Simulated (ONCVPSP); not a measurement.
erbium: variants of one ONCV potential

Base potential:

```
Element                 : Er
Generator               : ONCVPSP 4.0.1
Type                    : optimised norm-conserving Vanderbilt (ONCV)
Functional              : PBEsol
Relativity              : scalar-relativistic
Frozen core             : [Xe]
Valence charge          : 14
Reference configuration : 4f12 6s1 6p1
Partial waves           : 6s: rc 3.15 bohr, ncon 3, nbas 7, qcut 1.9 1/bohr, 1 projector; 6p: rc 4.00 bohr, ncon 3, nbas 6, qcut 1.7 1/bohr, 2 projectors, debl 0.7 Ha; d scattering state at 0.2 Ha: rc 3.55 bohr, ncon 4, nbas 8, qcut 3.1 1/bohr, 1 projector; 4f: rc 0.70 bohr, ncon 5, nbas 9, qcut 27.1 1/bohr, 2 projectors, debl 0.3 Ha
Local potential         : polynomial inside 0.65 bohr (lpopt 4, dvloc0 1 Ha)
Core correction         : Teter function, fcfact 1.75, rcfact 1.4
```

In the d channel the program set the typed energies aside and used -0.073 Ha.

Cutoffs, loose and tight: the cutoffs (Ha) at which the residual kinetic energy of the hardest occupied pseudo-wave falls to 1 and 0.1 mHa per electron. They do not see the model core or the augmentation charge, which bear on the density cutoff. Test errors are all-electron minus pseudo excitation energies from the reference, over the configurations 4f12 6s2 6p0; 4f12 6s1 6p0; 4f12 6s0 6p0; 4f12 6s0 6p2. A dash means not determined; rows that change the core or the reference have their own tests.

A true bound ghost makes a file unfit for plane-wave use even where its test errors are small: the radial tests pick states by their node count and pass the ghost by.

| change | outcome | cutoff, loose | cutoff, tight | bound ghosts | GHOST(+) flags above zero | largest test error (meV) |
| --- | --- | --- | --- | --- | --- | --- |
| base | generated, projector energies reset by the program | 288 Ha | 337 Ha | s, p | p, d | tests left out (the all-electron energies of this program are off by 10 to 40 meV for near-neutral 4f atoms) |
| core correction Teter function, fcfact 3.6, rcfact 1.4 | generated, projector energies reset by the program | 288 Ha | 337 Ha | s, p | p, d | tests left out (the all-electron energies of this program are off by 10 to 40 meV for near-neutral 4f atoms) |
| local potential polynomial inside 0.65 bohr (lpopt 4, dvloc0 -1 Ha) | generated, projector energies reset by the program | 288 Ha | 337 Ha | s, p | d | tests left out (the all-electron energies of this program are off by 10 to 40 meV for near-neutral 4f atoms) |
| p: qcut 2.4 | generated, projector energies reset by the program | 288 Ha | 337 Ha | s, p | d | tests left out (the all-electron energies of this program are off by 10 to 40 meV for near-neutral 4f atoms) |
| d: ncon 3, nbas 7 | generated, projector energies reset by the program | 288 Ha | 337 Ha | s, p | p, d | tests left out (the all-electron energies of this program are off by 10 to 40 meV for near-neutral 4f atoms) |
| core correction Teter function, fcfact 1.75, rcfact 1.74 | generated, projector energies reset by the program | 288 Ha | 337 Ha | s, p | p, d | tests left out (the all-electron energies of this program are off by 10 to 40 meV for near-neutral 4f atoms) |
| d: nbas 7 | generated, projector energies reset by the program | 288 Ha | 337 Ha | s, p | p, d | tests left out (the all-electron energies of this program are off by 10 to 40 meV for near-neutral 4f atoms) |

Task: What comes out with this change to the base: core [Kr] 4d10 5s2, valence charge 20; reference 4f12 5p6 6s2; waves now 6s: rc 2.70 bohr, ncon 3, nbas 7, qcut 3 1/bohr, 2 projectors, debl 3.4 Ha; 5p: rc 1.45 bohr, ncon 4, nbas 8, qcut 5.8 1/bohr, 1 projector; d scattering state at 0.04 Ha: rc 2.35 bohr, ncon 4, nbas 8, qcut 4.8 1/bohr, 2 projectors, debl 3.5 Ha; 4f: rc 0.90 bohr, ncon 3, nbas 8, qcut 22.7 1/bohr, 2 projectors, debl 1.7 Ha; local potential polynomial inside 0.65 bohr (lpopt 4, dvloc0 2 Ha)?

Result: outcome: failed: ERROR pspot: first pseudo wave function has node, program will stop. Cause: the optimised pseudo-wave of the first projector has a node, so the radial equation cannot be inverted for a potential.

Task: What comes out with this change to the base: s: qcut 1.6; p: qcut 1.4; d: qcut 2.6; f: qcut 22.9?

Result: outcome: generated, projector energies reset by the program; cutoff, loose: 244 Ha; cutoff, tight: 617 Ha; bound ghosts: s, p, d; GHOST(+) flags above zero: d; largest test error (meV): tests left out (the all-electron energies of this program are off by 10 to 40 meV for near-neutral 4f atoms).

Time and hardware: 9 timed runs behind this (1 unconverged or failed) lasted 0.55 to 7.3 s of wall time each (median 6.7 s), on one thread (processor not recorded).
